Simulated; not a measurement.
Ionisation of the plutonium ion Pu3+, [Rn] 5f5, to [Rn] 5f4 as the strength of local exchange is varied. Calculated with a radial shooting solver on a logarithmic mesh with Libxc functionals: Dirac Kohn-Sham, Slater X-alpha exchange (alpha = 2/3 is LDA exchange), no correlation, spin-unpolarised, spherical densities, finite nucleus; open shells are shared between the two j in proportion to 2j + 1; Fermi nuclear charge, rms radius 5.8948 fm.

alpha  E(Pu3+) (hartree)  exchange (hartree)  IE (eV)  -e of the level emptied (eV)  <r> of it (bohr)
0.607        -29601.3404           -429.5637   32.473                24.948 (5f7/2)             1.341
0.666        -29643.1237           -471.9939   33.896                26.239 (5f7/2)             1.321
0.667        -29643.8324           -472.7141   33.920                26.261 (5f7/2)             1.321
0.731        -29689.2255           -518.8770   35.504                27.705 (5f7/2)             1.300
0.803        -29740.3770           -570.9779   37.334                29.382 (5f7/2)             1.278
0.824        -29755.3129           -586.2074   37.877                29.881 (5f7/2)             1.272
0.872        -29789.4807           -621.0743   39.134                31.039 (5f7/2)             1.258

NIST Atomic Spectra Database: 35.0 +/- 0.4 eV (semi-empirical). The Delta-SCF value meets it near alpha = 0.71. Spin polarisation and multiplet splitting are left out, so open shells lie too high by an amount that depends on their filling. Sharing an open shell by 2j + 1 raises it above the true ground level by a part of the spin-orbit splitting, which enters the differences from NIST.

Beside tabulated values, note that spin-unpolarised runs miss the spin-polarisation part of the exchange energy of open shells.

Timing: 14 timed runs behind this took 0.24 to 0.25 s of wall time each (median 0.25 s), on one thread (processor not recorded).
